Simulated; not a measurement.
A set of 12 reactions (ligand exchange), with CCSD(T)/CBS values in kJ/mol:

| reaction | ΔE |
| --- | --- |
| `C#[C][Al]([CH3])[F]` + NH₃ → `C#[C][Al]([NH2])[F]` + CH₄ | -95.7 |
| `C#[C][Ti]([OH])([F])[F]` + H–F → `C#[C][Ti]([F])([F])[F]` + H₂O | -32.7 |
| `C[B]([GeH3])[AlH][F]` + `C=C(O)[SiH3]` → `C=C([SiH3])[O][AlH][F]` + `C[BH][GeH3]` | -162.6 |
| `O[SiH](O)[SiH](Cl)Cl` + H–F → `O[SiH](F)[SiH](Cl)Cl` + H₂O | -39.1 |
| `N[SiH](N)Cl` + CH₃OH → `CO[SiH](N)N` + HCl | 0.3 |
| `[SiH3]OBCl` + `CCNC` → `CCN(C)BCl` + `O[SiH3]` | -8.7 |
| `CBB(C)F` + `CCO` → `CCOB(C)F` + `BC` | -177.9 |
| `C[Si](C)(F)[SeH]` + HCl → `C[Si](F)(Cl)[SeH]` + CH₄ | -105.2 |
| `[F][GeH]([Cl])[Br]` + HI → `[F][GeH]([Cl])[I]` + HBr | -2.5 |
| `[OH][Al]([Cl])[O][SiH3]` + `NC(O)O` → `NC(O)O[SiH3]` + `[OH][Al]([OH])[Cl]` | 25.1 |
| `[OH][Al]([Cl])[O][SiH3]` + H₂S → `[SiH3][O][Al]([SH])[Cl]` + H₂O | 18.3 |
| `[SiH3][O][Al]([Cl])[Br]` + HCl → `[SiH3][O][Al]([Cl])[Cl]` + HBr | 1.2 |

Computed with an electronic-structure code on PBE0-D4/def2-TZVP structures; ΔE is electronic, products minus reactants. CCSD(T)/CBS is the MP2 limit (def2-TZVPP, def2-QZVPP) plus CCSD(T) − MP2 in def2-TZVPP, frozen cores. This one scheme is used for every species. DFT in def2-TZVPP. B3LYP here is the variant with VWN-RPA as its local correlation; programs differ in this. Elements past krypton have def2 core potentials. For Br, Ge, I, Se, Ti outer-core shells are correlated without core-valence functions, which leaves a few kJ/mol of doubt a bond. Scalar relativity is left out up to krypton. Each species was taken in one conformer, which may not be the lowest.

Q: Give the mean, mean absolute and largest difference (level minus CCSD(T)/CBS, kJ/mol) for: r2SCAN-D4, PBE0-D4, ωB97X-V, ωB97M-V, B2PLYP, PBE, PBE0, B3LYP, MP2/def2-TZVPP, SCS-MP2/def2-TZVPP, CCSD(T)/def2-TZVPP, MP2/def2-QZVPP, MP2/CBS(def2), CCSD/CBS(def2). (Best estimate.)

A: The calculation gave: 
```tsv
level	mean	mean absolute	largest
r2SCAN-D4	-1.3	3.1	-12.2
PBE0-D4	1.7	4.2	12.7
ωB97X-V	0.1	2.7	-9.5
ωB97M-V	-0.6	2.8	-7.6
B2PLYP	-1.0	3.9	8.1
PBE	2.8	6.7	20.6
PBE0	2.4	4.7	13.4
B3LYP	0.1	4.6	-10.3
MP2/def2-TZVPP	-1.7	3.2	-9.8
SCS-MP2/def2-TZVPP	-1.4	3.6	-10.8
CCSD(T)/def2-TZVPP	0.2	2.3	5.2
MP2/def2-QZVPP	-2.0	3.0	-9.6
MP2/CBS(def2)	-1.9	3.6	-8.7
CCSD/CBS(def2)	0.2	1.3	3.5
```

The largest T1 diagnostic in the set is 0.023, for `C#[C][Ti]([OH])([F])[F]` (customary mark 0.02).

CCSD(T)/CBS is a level of theory with its own doubt, and the functionals carry their triple-zeta basis error, so these figures describe this set and don't rank the functionals.

Wall times of runs on species here (2 to 15 atoms): PBE0-D4/def2-TZVPP single point (40 runs), 0.15 to 20 s each on 2 to 4 threads, plus one NVIDIA H100 GPU for 5 of the runs; wB97X-V/def2-TZVPP single point (40 runs), 0.4 to 21 s each on 2 to 4 threads, plus one NVIDIA H100 GPU for 5 of the runs; PBE0-D4/def2-TZVP relaxation (40 runs), 0.6 to 76 s each on 2 to 4 threads, plus one NVIDIA H100 GPU for 6 of the runs; PBE0-D4/def2-TZVP vibrational analysis (32 runs), 0.8 s to 5.4 min each on 2 to 4 threads, plus one NVIDIA H100 GPU for 2 of the runs. They ran on various AMD EPYC and Arm Neoverse processors (where recorded). Some hosts and some GPUs were shared with other jobs. The program was a development build.
